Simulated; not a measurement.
Isolated molecules relaxed with PBE0-D4/def2-TZVP; ΔE leaves out vibrations. CCSD(T)/CBS is the MP2 limit (def2-TZVPP, def2-QZVPP) plus CCSD(T) − MP2 in def2-TZVPP, frozen cores. This one scheme is used for every species. DFT in def2-TZVPP. HSE06 is defined as in plane-wave codes. Each species was taken in one conformer, which may not be the lowest.

Consider the ligand exchange at the Al–S bond: `[CH3][AlH][S]C` + `NC[SiH3]` → `[CH3][AlH][NH]C[SiH3]` + CH₃SH.

Is it downhill or uphill in electronic energy at CCSD(T)/CBS, and by how much? (Best estimate.)

The program gave: Uphill: ΔE = +16.2 kJ/mol.

What do these levels give: revPBE-D4, B97M-V, CAM-B3LYP-D4, PBE, PBE0, HSE06, BHLYP, CAM-B3LYP, CCSD(T)/def2-SVP, MP2/def2-TZVPP, MP2/def2-QZVPP, HF/CBS(def2)? (Estimate.)

The calculation gave: revPBE-D4 18.3, B97M-V 14.9, CAM-B3LYP-D4 9.3, PBE 18.5, PBE0 20.5, HSE06 20.7, BHLYP 13.4, CAM-B3LYP 9.4, CCSD(T)/def2-SVP 7.7, MP2/def2-TZVPP 14.2, MP2/def2-QZVPP 15.7, HF/CBS(def2) 14.8 kJ/mol.

Largest T1 diagnostic among the species: 0.012.

From BLYP to BHLYP (50 % exact exchange), in def2-TZVPP and without D4, ΔE moves by +3.8 kJ/mol. Leaving LDA and LC-ωPBE aside and taking each functional with its dispersion term where it has one, the values, not all of them listed here, spread over 11.3 kJ/mol, from CAM-B3LYP-D4 to HSE06-D4. LDA lies −4.1 kJ/mol from PBE without D4. At CCSD(T), def2-SVP lies −8.6 kJ/mol from the extrapolated value and def2-TZVPP −3.3 kJ/mol.

Wall-clock times of runs on species here (6 to 15 atoms): revPBE-D4/def2-TZVPP single point (4 runs), 0.3 to 2.8 s each on 2 to 4 threads; CCSD(T)/def2-SVP single point (4 runs), 0.2 to 4.1 s each on 2 to 4 threads; CCSD(T)/def2-QZVPP single point, 14 s on 4 threads; PBE0-D4/def2-TZVP vibrational analysis (4 runs), 7.5 s to 4.1 min each on 2 to 4 threads. They ran on Arm Neoverse V2 or Intel Xeon 6975P-C (where recorded). Some hosts were shared, and the program was a development build.
